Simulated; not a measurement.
Ionisation ladder of molybdenum, from Mo to Mo21+. Each ion is in the ground configuration listed by NIST, and IE = E(next ion) - E(this ion). Calculated with a radial shooting solver on a logarithmic mesh with Libxc functionals: Dirac Kohn-Sham, BLYP, spin-unpolarised, spherical densities, finite nucleus; open shells fill j = l - 1/2 first; Fermi nuclear charge, rms radius 4.4091 fm.

| species | configuration | E (hartree) | IE, Delta-SCF (eV) | -e(HOMO) (eV) | HOMO | <r> HOMO (bohr) | IE, NIST (eV) | kind | error (eV) |
|---|---|---|---|---|---|---|---|---|---|
| Mo | [Kr] 4d5 5s1 | -4049.69339 | 6.914 | 3.490 | 4d5/2 | 2.03 | 7.092 | exp. | -0.179 |
| Mo+ | [Kr] 4d5 | -4049.43932 | 15.232 | 10.215 | 4d5/2 | 1.92 | 16.2 | semi-emp. | -0.928 |
| Mo2+ | [Kr] 4d4 | -4048.87957 | 26.736 | 20.813 | 4d3/2 | 1.73 | 27.1 | semi-emp. | -0.394 |
| Mo3+ | [Kr] 4d3 | -4047.89705 | 39.513 | 32.903 | 4d3/2 | 1.61 | 40.3 | semi-emp. | -0.817 |
| Mo4+ | [Kr] 4d2 | -4046.44496 | 53.512 | 46.325 | 4d3/2 | 1.52 | 54.42 | semi-emp. | -0.905 |
| Mo5+ | [Kr] 4d1 | -4044.47845 | 68.565 | 60.873 | 4d3/2 | 1.45 | 68.827 | exp. | -0.262 |
| Mo6+ | [Kr] | -4041.95874 | 125.41 | 115.99 | 4p3/2 | 1.16 | 125.64 | semi-emp. | -0.2 |
| Mo7+ | [Ar] 3d10 4s2 4p5 | -4037.35014 | 144.64 | 134.92 | 4p3/2 | 1.14 | 144 | exp. | +1.0 |
| Mo8+ | [Ar] 3d10 4s2 4p4 | -4032.03481 | 164.43 | 154.44 | 4p3/2 | 1.11 | 164.1 | exp. | +0.3 |
| Mo9+ | [Ar] 3d10 4s2 4p3 | -4025.99203 | 184.74 | 174.51 | 4p3/2 | 1.09 | 186 | semi-emp. | -1.6 |
| Mo10+ | [Ar] 3d10 4s2 4p2 | -4019.20280 | 209.28 | 198.64 | 4p1/2 | 1.05 | 209 | theory | 0.0 |
| Mo11+ | [Ar] 3d10 4s2 4p1 | -4011.51193 | 230.83 | 219.99 | 4p1/2 | 1.03 | 230.3 | semi-emp. | +0.6 |
| Mo12+ | [Ar] 3d10 4s2 | -4003.02902 | 281.51 | 270.08 | 4s1/2 | 0.975 | 279.1 | semi-emp. | +2.4 |
| Mo13+ | [Ar] 3d10 4s1 | -3992.68366 | 304.71 | 292.98 | 4s1/2 | 0.961 | 302.60 | exp. | +2.1 |
| Mo14+ | [Ar] 3d10 | -3981.48577 | 542.36 | 516.43 | 3d5/2 | 0.405 | 544.0 | semi-emp. | -1.6 |
| Mo15+ | [Ar] 3d9 | -3961.55448 | 595.34 | 568.57 | 3d5/2 | 0.397 | 591 | theory | +4.3 |
| Mo16+ | [Ar] 3d8 | -3939.67632 | 649.98 | 622.38 | 3d5/2 | 0.390 | 646 | theory | +4.0 |
| Mo17+ | [Ar] 3d7 | -3915.79001 | 706.26 | 677.85 | 3d5/2 | 0.382 | 702 | theory | +4.3 |
| Mo18+ | [Ar] 3d6 | -3889.83540 | 764.15 | 734.94 | 3d5/2 | 0.375 | 758 | theory | +6.1 |
| Mo19+ | [Ar] 3d5 | -3861.75342 | 823.62 | 793.62 | 3d5/2 | 0.369 | 829 | theory | -5.4 |
| Mo20+ | [Ar] 3d4 | -3831.48610 | 889.26 | 858.32 | 3d3/2 | 0.360 | 890 | theory | -0.7 |
| Mo21+ | [Ar] 3d3 | -3798.80639 | 952.16 | 920.46 | 3d3/2 | 0.354 | 953 | theory | -0.8 |

Reference values: NIST Atomic Spectra Database (exp. = measured, semi-emp. = semi-empirical, theory = theoretical value adopted there). Errors are taken from the NIST values before rounding. The ionisation energy per charge of the ion left behind rises most, in proportion, at Mo14+ ([Ar] 3d10), from 21.765 to 36.157 eV. Against the entries that are not theoretical the mean signed error is -0.9 % and the largest -5.7 %. Spin polarisation and multiplet splitting are left out, so open shells lie too high by an amount that depends on their filling.

Beside tabulated values, note that spin-unpolarised runs miss the spin-polarisation part of the exchange energy of open shells.

Timing: 23 timed runs behind this took 0.06 to 0.11 s of wall time each (median 0.08 s), on one thread (processor not recorded).
